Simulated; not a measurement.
Values are calculated unless marked as measured or tabulated.
All-electron atom: Mn3+ in [Ne] 3s2 3p5.5 3d4 4s0.5 (fractional occupations, a model configuration).

Code: a radial shooting solver on a logarithmic mesh with Libxc functionals. Model: non-relativistic Kohn-Sham, OLYP, spin-polarised, spherical densities, point nucleus; open shells are filled with parallel spins first.

Energy parts (hartree):
| part | energy |
|---|---|
| total | -1148.08013 |
| kinetic | 1147.28310 |
| electron-nucleus | -2695.58903 |
| Hartree | 451.35403 |
| exchange-correlation | -51.12822 |

Orbitals (lengths in bohr, moments of r in powers of bohr; <r^-3> diverges for s and p1/2; r(max) is where P^2 peaks):
| orbital | occ. | eigenvalue (hartree) | r(max) | <r^-3> | <r> | <r^4> |
|---|---|---|---|---|---|---|
| 1s up | 1 | -235.7930 | 0.04054 | - | 0.06157 | 0.00006603 |
| 1s down | 1 | -235.7831 | 0.04054 | - | 0.06157 | 0.00006602 |
| 2s up | 1 | -28.56377 | 0.2352 | - | 0.2825 | 0.01549 |
| 2s down | 1 | -28.47038 | 0.2350 | - | 0.2817 | 0.01526 |
| 2p up | 3 | -24.71485 | 0.1895 | 404.1 | 0.2483 | 0.01169 |
| 2p down | 3 | -24.64023 | 0.1894 | 406.1 | 0.2475 | 0.01149 |
| 3s up | 1 | -4.67009 | 0.7380 | - | 0.8439 | 1.064 |
| 3s down | 1 | -4.44281 | 0.7409 | - | 0.8500 | 1.107 |
| 3p up | 3 | -3.55515 | 0.7464 | 52.40 | 0.8787 | 1.378 |
| 3p down | 2.5 | -3.32991 | 0.7510 | 50.57 | 0.8898 | 1.483 |
| 3d up | 4 | -1.75015 | 0.7229 | 5.193 | 0.9868 | 3.086 |
| 3d down | 0 | -1.53907 | 0.7411 | 4.816 | 1.046 | 4.240 |
| 4s up | 0.5 | -1.15920 | 2.055 | - | 2.299 | 53.31 |
| 4s down | 0 | -1.14738 | 2.130 | - | 2.334 | 53.86 |

The highest occupied level is 4s up at -31.543 eV. The configuration is held as typed, so some empty levels lie below it. Spin moment in Bohr magnetons: 5. The spin density at the nucleus is 3.653 e/bohr^3 (1s -0.279, 2s -2.422, 3s 1.735, 4s 4.618), a Fermi contact field of 192 T. Virial ratio -V/T = 2.00069. The density falls to 0.001 e/bohr^3 at r = 3.18 bohr.

Time and hardware: the calculation behind this took 0.15 s of wall time on one thread (processor not recorded).
